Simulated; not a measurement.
**Energy profile**

The step: ZnCl₂ + CH₄ → CH₃ClZn ([CH3][Zn][Cl]) + HCl; bonds formed: Zn1–C5, Cl2–H4; bonds broken: Zn1–Cl2, H4–C5 (atoms numbered as in the saddle structure below).

| atom | x (Å) | y (Å) | z (Å) |
| --- | --- | --- | --- |
| Zn1 | -0.7894 | 0.1439 | -0.8578 |
| Cl2 | -0.3947 | -2.2612 | -0.4312 |
| Cl3 | -2.1015 | 0.9633 | -2.2864 |
| H4 | 0.1931 | -1.0176 | 0.2062 |
| C5 | 0.5864 | 0.4144 | 0.6390 |
| H6 | 0.0163 | 1.0182 | 1.3490 |
| H7 | 1.1593 | -0.2958 | 1.2480 |
| H8 | 1.3304 | 1.0348 | 0.1332 |

Electronic energies by CCSD(T) at an estimated basis limit (MP2 extrapolated from triple and quadruple zeta, plus CCSD(T) − MP2 in triple zeta), on PBE0-D4/def2-TZVP structures; CH₄Cl₂Zn, singlet; no counterpoise correction. Computed with an electronic-structure code (basis: def2-TZVPP and def2-QZVPP); correlated methods freeze the cores. The 3s and 3p shells of Cu and Zn are frozen; filled d shells are correlated. Extrapolation: Hartree–Fock as exp(−7.88 √X), correlation as X^−2.97.

(1) Give the profile in kJ/mol, counted from the separated reactants. (An estimate is asked for; the value comes from the calculation.)

T1 diagnostic: at most 0.013.

Answers

(1) Computed:
| point | kJ/mol |
| --- | --- |
| separated: ZnCl₂ (linked as [Cl][Zn][Cl]; Zn1, Cl2, Cl3; singlet) + CH₄ (H4, C5, H6, H7, H8; singlet) | 0.0 |
| start structure | -8.5 |
| saddle | 195.6 |
| end structure | 128.2 |
| separated: CH₃ClZn (linked as [CH3][Zn][Cl]; Zn1, Cl3, C5, H6, H7, H8; singlet) + HCl (Cl2, H4; singlet) | 140.0 |

For scale, one of the runs: CCSD(T)/def2-TZVPP, 235 basis functions, launched by `dft run in.yaml --threads 8 --pin off --events-out ev --progress --plain --max-ram 19148MiB`. Hardware: 8 CPU threads of an Intel Xeon, shared host. Wall time 82 s; peak host memory 4 GiB.
